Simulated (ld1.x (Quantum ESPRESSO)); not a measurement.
# BLYP PAW dataset for curium, scalar-relativistic all-electron reference.

ld1.x (Quantum ESPRESSO) 7.5 input, shortened:

```
&input
   title='Cm', zed=96., rel=1, dft='BLYP', iswitch=3,
   config='[Rn] 5f7 6d1 7s2 7p0'
 /
 &inputp
   pseudotype=3, lpaw=.true., tm=.true., lloc=-1, rcloc=1.75,
   nlcc=.true., new_core_ps=.true.,
   which_augfun='PSQ', rmatch_augfun_nc=.true.
 /
8
6S  1  0   2.00   0.00  2.00  2.15  0.0
7S  2  0   2.00   0.00  2.00  2.15  0.0
6P  2  1   6.00   0.00  2.20  2.45  0.0
7P  3  1   0.00   0.00  2.20  2.45  0.0
6D  3  2   1.00   0.00  2.00  2.45  0.0
6D  3  2   0.00   1.75  2.00  2.45  0.0
5F  4  3   7.00   0.00  1.15  1.55  0.0
5F  4  3   0.00   0.35  1.15  1.55  0.0
 &test
   configts(1)='5f7 6s2 6p6 6d1 7s2 7p0'
 /
```

All-electron outer shells of the reference configuration (BLYP, scalar-relativistic, ld1.x):

| shell | level (eV) | outermost node (bohr) | outermost maximum (bohr) |
| --- | --- | --- | --- |
| 5p | -247.22 | 0.38 | 0.65 |
| 5d | -120.75 | 0.40 | 0.73 |
| 6s | -55.85 | 0.72 | 1.23 |
| 6p | -25.73 | 0.82 | 1.49 |
| 5f | -6.54 | 0.40 | 0.91 |
| 7s | -4.41 | 1.60 | 3.23 |
| 6d | -1.87 | 0.98 | 2.28 |
| 7p | -1.02 | 2.06 | 4.88 |

Problem. Does this generation succeed?

Solution. No. ld1.x (Quantum ESPRESSO) 7.5 stopped with "new_paw_hamiltonian: negative rho": the spherical valence density built from the smooth waves and the augmentation charge turned negative at some radius.

Run time: the run behind this lasted 0.27 s of wall time on one thread (processor not recorded).
